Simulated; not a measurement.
Rf+, 103 electrons, occupied as [Rn] 5f14 6d1 7s2 (the NIST ground configuration).

All-electron calculation, scalar-relativistic Kohn-Sham, PBE, spin-polarised, spherical densities, finite nucleus; open shells are filled with parallel spins first (spin-orbit coupling, left out, can overturn this in heavy ions); Fermi nuclear charge, rms radius 5.95 fm (estimated from 0.836 A^(1/3) + 0.57 fm). Program: a radial shooting solver on a logarithmic mesh with Libxc functionals.

Energy parts (Ry):
total: -76921.3773
kinetic: 96204.8874
electron-nucleus: -199942.7656
Hartree: 28001.2030
exchange-correlation: -1184.7021

Orbitals (lengths in bohr, moments of r in powers of bohr; r(90%) holds 90 % of the orbital's charge):
orbital	occ.	eigenvalue (Ry)	r(90%)	<r>
1s up	1	-11587.33	0.0211	0.01124
1s down	1	-11587.33	0.0211	0.01124
2s up	1	-2277.541	0.0742	0.04712
2s down	1	-2277.540	0.0742	0.04712
2p up	3	-1794.869	0.0752	0.04576
2p down	3	-1794.868	0.0752	0.04576
3s up	1	-597.2862	0.180	0.1222
3s down	1	-597.2861	0.180	0.1222
3p up	3	-466.8421	0.194	0.1295
3p down	3	-466.8420	0.194	0.1295
3d up	5	-374.6780	0.183	0.1187
3d down	5	-374.6774	0.183	0.1187
4s up	1	-163.2081	0.374	0.2615
4s down	1	-163.2074	0.374	0.2615
4p up	3	-120.8361	0.414	0.2876
4p down	3	-120.8354	0.414	0.2876
4d up	5	-85.70459	0.437	0.2969
4d down	5	-85.70375	0.437	0.2969
4f up	7	-51.11065	0.436	0.2850
4f down	7	-51.10993	0.436	0.2850
5s up	1	-39.10268	0.739	0.5253
5s down	1	-39.10086	0.739	0.5253
5p up	3	-25.34816	0.851	0.5998
5p down	3	-25.34681	0.851	0.5998
5d up	5	-13.07635	0.997	0.6881
5d down	5	-13.07513	0.997	0.6881
5f up	7	-1.90752	1.48	0.9410
5f down	7	-1.89996	1.47	0.9380
6s up	1	-6.29579	1.62	1.141
6s down	1	-6.28233	1.62	1.139
6p up	3	-3.08035	2.11	1.455
6p down	3	-3.05111	2.10	1.450
6d up	1	-0.71003	3.79	2.439
6d down	0	-0.66659	3.84	2.460
7s up	1	-0.93480	4.36	3.016
7s down	1	-0.89427	4.42	3.046

The highest occupied level is 6d up at -9.660 eV. The density falls to 0.001 e/bohr^3 at r = 4.56 bohr. For comparison, the ionisation energy in NIST's Atomic Spectra Database is 14.35 eV (theoretical). In exact Kohn-Sham theory the highest level is minus the ionisation energy, but local and semilocal functionals leave it too shallow, through self-interaction and a potential that decays too fast; potentials with the right tail come closer. The electron density at the nucleus is 1.951e+07 e/bohr^3 (large components only). The spin density at the nucleus is -4.22 e/bohr^3 (1s 0.02, 2s -0.86, 3s 0.39, 4s 0.41, 5s 0.46, 6s -22.07, 7s 17.43). Spin moment in Bohr magnetons: 1.

Time and hardware: the calculation behind this took 0.37 s of wall time on one thread (processor not recorded).
